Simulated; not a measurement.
A set of 12 reactions (group exchange), with CCSD(T)/CBS values in kJ/mol:

| reaction | ΔE |
| --- | --- |
| `C/N=C/[SeH]` + `FC#[C][AlH2]` → `C/N=C\[Se][AlH2]` + `C#CF` | -50.2 |
| `[CH3][AlH2]` + `O/C=C(/O)CF` → `O/C=C(/O)[CH2][AlH2]` + `CF` | -4.7 |
| `N=COCN` + `[SiH3][SiH2]S` → `NC[SiH]([SiH3])S` + `N=CO` | -72.5 |
| `CS[SiH2][SiH3]` + `N[SiH3]` → `CS[SiH2][SiH2]N` + SiH₄ | 0.3 |
| `F[Si]1([SeH])CO1` + `CC[TeH]` → `CC([SeH])[TeH]` + `F[SiH]1CO1` | 105.6 |
| `C/C([SiH3])=C\N` + `COC(C)=O` → `CC(=O)O[SiH3]` + `CC(C)=CN` | -121.6 |
| `N[CH2][InH2]` + `COBF` → `FB[O][InH2]` + `CCN` | -164.2 |
| `[SiH3][S][GaH][SiH3]` + `OBN[SiH3]` → `OB([SiH3])N[SiH3]` + `[SiH3][GaH][SH]` | 83.6 |
| `CC[C](=O)[ZnH]` + CH₄ → `[CH3][ZnH]` + `CCC=O` | -1.5 |
| `[SiH3]Br` + `C/C=C(\F)C=S` → `S=C[SiH2]Br` + `C/C=C\F` | 2.3 |
| `[CH3][SnH2][N]=C=O` + `C[SiH3]` → `C[SiH2][SnH2][CH3]` + `N=C=O` | 32.7 |
| `F[SiH]1C=N1` + `C=C=C(C)Cl` → `C[SiH]1C=N1` + `C=C=C(F)Cl` | 202.5 |

Computed with an electronic-structure code on PBE0-D4/def2-TZVP structures; ΔE is electronic, products minus reactants. CCSD(T)/CBS is the MP2 limit (def2-TZVPP, def2-QZVPP) plus CCSD(T) − MP2 in def2-TZVPP, frozen cores. This one scheme is used for every species. Double bonds are as drawn, so ΔE can hold a change between cis and trans. DFT in def2-TZVPP. B3LYP here is the variant with VWN-RPA as its local correlation; programs differ in this. Elements past krypton have def2 core potentials. For Br, Ga, In, Se, Sn, Te outer-core shells are correlated without core-valence functions, which leaves a few kJ/mol of doubt a bond. Scalar relativity is left out up to krypton. One conformer a species, not always the lowest.

Task: Give the mean, mean absolute and largest difference (level minus CCSD(T)/CBS, kJ/mol) for: PBE-D4, PBE0-D4, B3LYP-D4, B2PLYP, PBE, PBE0, B3LYP, HF/def2-TZVPP, MP2/def2-TZVPP, SCS-MP2/def2-TZVPP, CCSD/def2-TZVPP, HF/def2-QZVPP, SCS-MP2/def2-QZVPP, MP2/CBS(def2). (Estimate.)

Result: the program gave:
```tsv
level	mean	mean absolute	largest
PBE-D4	-1.8	11.3	-29.7
PBE0-D4	-0.5	8.0	-18.7
B3LYP-D4	2.4	6.2	-12.0
B2PLYP	3.5	4.8	9.6
PBE	-0.1	11.6	-30.7
PBE0	1.0	8.8	-19.6
B3LYP	5.2	8.6	-13.6
HF/def2-TZVPP	11.4	13.0	28.9
MP2/def2-TZVPP	0.2	4.2	-8.3
SCS-MP2/def2-TZVPP	2.4	4.4	12.7
CCSD/def2-TZVPP	2.0	3.8	8.8
HF/def2-QZVPP	11.5	13.4	30.3
SCS-MP2/def2-QZVPP	2.1	4.1	11.2
MP2/CBS(def2)	-0.6	4.8	11.1
```

The largest T1 diagnostic in the set is 0.018, for `N=C=O` (customary mark 0.02).

CCSD(T)/CBS is a level of theory with its own doubt, and the functionals carry their triple-zeta basis error, so these figures describe this set and don't rank the functionals.

Wall-clock times of runs on species here (4 to 14 atoms): PBE-D4/def2-TZVPP single point (48 runs), 0.3 to 4.6 s each on 2 to 4 threads, plus one NVIDIA H100 GPU for 4 of the runs; B3LYP-D4/def2-TZVPP single point (48 runs), 0.4 to 11 s each on 2 to 4 threads, plus one NVIDIA H100 GPU for 4 of the runs; CCSD(T)/def2-QZVPP single point (10 runs), 4.8 s to 9.2 min each on 2 to 4 threads, plus one NVIDIA H100 GPU for 2 of the runs; PBE0-D4/def2-TZVP vibrational analysis (34 runs), 1.7 s to 4.3 min each on 2 to 4 threads, plus one NVIDIA H100 GPU for one of the runs. They ran on various AMD EPYC, Arm Neoverse and Intel Xeon processors (where recorded). Some hosts and some GPUs were shared with other jobs. The program was a development build.
